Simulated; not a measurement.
Reactions of H₆SiSn (`[SiH3][SnH3]`).

Computed with an electronic-structure code on PBE0-D4/def2-TZVP structures; ΔE is electronic, products minus reactants. CCSD(T)/CBS is the MP2 limit (def2-TZVPP, def2-QZVPP) plus CCSD(T) − MP2 in def2-TZVPP, frozen cores. This one scheme is used for every species. DFT in def2-TZVPP. Elements past krypton have def2 core potentials. For Br, Ge, In, Sn outer-core shells are correlated without core-valence functions, which leaves a few kJ/mol of doubt a bond. Scalar relativity is left out up to krypton. Each species was taken in one conformer, which may not be the lowest.

```tsv
reaction	HF/CBS(def2) (kJ/mol)	ωB97M-V (kJ/mol)	PBE-D4 (kJ/mol)
`[SiH3][SnH3]` + `C[S][In]([Cl])[Cl]` → `C[S][SnH3]` + `[SiH3][In]([Cl])[Cl]`	6	7	8
`[SiH3][SnH3]` + `CNC` → `CN[CH2][SnH3]` + SiH₄	58	54	62
`[SiH3][SnH3]` + `C1=NCO1` → `[SiH3]C1=NCO1` + `[SnH4]`	30	31	39
`[SiH3][SnH3]` + H₂S → `[SH][SnH3]` + SiH₄	-45	-32	-24
`[SiH3][SnH3]` + `[NH2][GeH]1[BH][O]1` → `N[SiH2][SnH3]` + `[BH]1[O][GeH2]1`	-20	-15	-7
`[SiH3][SnH3]` + `F[SiH2]C(F)[SiH3]` → `F[CH]([SiH3])[SnH3]` + `F[SiH2][SiH3]`	59	58	48
`[SiH3][SnH3]` + `[SiH3][NH][GeH3]` → `[SnH4]` + `[SiH3][N]([SiH3])[GeH3]`	-36	-33	-17
`[SiH3][SnH3]` + `N[SiH](F)Br` → `N[SiH]([SiH3])Br` + `[F][SnH3]`	128	126	109
`[SiH3][SnH3]` + `C=C=CN` → `[NH2][SnH3]` + `C=C=C[SiH3]`	-43	-35	-15
`[SiH3][SnH3]` + `C#CO[CH2][AlH][CH3]` → `[CH3][AlH][SiH2][SnH3]` + `C#COC`	-15	12	-2
```

(1) Give the CCSD(T)/CBS values in the same order. (An estimate is asked.)

Largest T1 diagnostic: 0.017, for `[BH]1[O][GeH2]1`.

Answers

(1) The program gave: 10, 53, 37, -32, -15, 51, -29, 125, -38, 1 kJ/mol.

Wall-clock times of runs on species here (3 to 13 atoms): PBE-D4/def2-TZVPP single point (29 runs), 0.2 to 5.5 s each; wB97M-V/def2-TZVPP single point (29 runs), 0.7 to 20 s each; MP2/def2-QZVPP single point (24 runs), 3.6 to 40 s each; PBE0-D4/def2-TZVP vibrational analysis (23 runs), 2.9 s to 6.5 min each. They ran on 2 to 4 threads of various AMD EPYC, Arm Neoverse and Intel Xeon processors (where recorded). Some hosts were shared, and the program was a development build.
